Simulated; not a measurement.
Saddle point of C2H8MgO, closed shell (CH₄Mg ([CH3][MgH]) + CH₄O ([CH3][OH]) → C₂H₆MgO ([CH3][O][Mg][CH3]) + H₂; bonds formed: H2–H4; dative contacts that become bonds: Mg1–O5; bonds broken: Mg1–H2, H4–O5), PBE0-D4/def2-TZVP structure:

```csv
atom,x (Å),y (Å),z (Å)
Mg1,-0.0190,-0.8933,0.2484
H2,-0.9249,-1.3306,-1.3739
C3,0.7476,-1.6891,2.0076
H4,-0.7513,-0.2718,-1.3916
O5,-0.2948,0.6818,-0.8306
C6,-0.3542,1.9884,-1.3305
H7,0.3760,-2.7023,2.1907
H8,0.4805,-1.0855,2.8812
H9,1.8411,-1.7490,1.9854
H10,-1.3919,2.3109,-1.4673
H11,0.1649,2.0654,-2.2917
H12,0.1262,2.6750,-0.6277
```

Energies are electronic, without zero-point energy. Barriers and step energies count from the start structure reached by relaxing down the imaginary mode; all methods use the PBE0-D4 structures, on which another method's saddle can fall below an end. Basis: def2-TZVPP, with def2-QZVPP for the basis limit; cores frozen in the correlated methods. The outer core shell of Li, Na, Mg and K is correlated. The def2 sets are not built for correlating such inner shells, so the correlated values are less sure here. B3LYP uses VWN-RPA correlation. Extrapolation: Hartree–Fock as exp(−7.88 √X), correlation as X^−2.97.

```tsv
method	barrier (kJ/mol)	step energy (kJ/mol)
SPW92	3.0	-21.9
PBE-D4	?	-33.0
BLYP-D4	23.7	-39.8
r2SCAN-D4	23.1	-33.6
B97M-V	46.0	-8.2
PBE0-D4	31.5	-25.9
B3LYP-D4	33.8	-33.2
r2SCAN0-D4	34.1	-27.9
BHLYP-D4	?	-24.7
CAM-B3LYP-D4	37.5	-28.3
wB97X-V	?	-26.2
wB97M-V	42.6	-26.7
B2PLYP	34.2	-36.4
PBE-QIDH	37.3	-28.4
RPA on PBE	43.3	-25.6
HF	83.5	-15.3
MP2	33.5	-38.9
CCSD	49.8	-25.8
CCSD(T)	43.1	-27.8
```

Task: Fill in the withheld barriers. (An estimate is asked for; the value comes from the calculation.)

Result: The calculation gives: BHLYP-D4 50.3; wB97X-V 42.4; PBE-D4 17.7 kJ/mol. Each is the energy of the saddle less that of the start structure, by the same method.

For comparison, the barrier by CCSD(T) at an estimated basis limit (MP2 extrapolated from triple and quadruple zeta, plus CCSD(T) − MP2 in triple zeta) is 37.8 kJ/mol.

No T1 diagnostic of these runs exceeds 0.012.

Labels in which every atom is bracketed show which atoms are joined, not bond orders.

For scale, one of the runs: CCSD(T)/def2-TZVPP, 237 basis functions, launched by `dft run in.yaml --threads 4 --pin off --events-out ev --progress --plain --max-ram 9574MiB`. The run took 2 min on 4 CPU threads of an Arm Neoverse V2 (shared host), with 4.9 GiB of host memory at its peak.
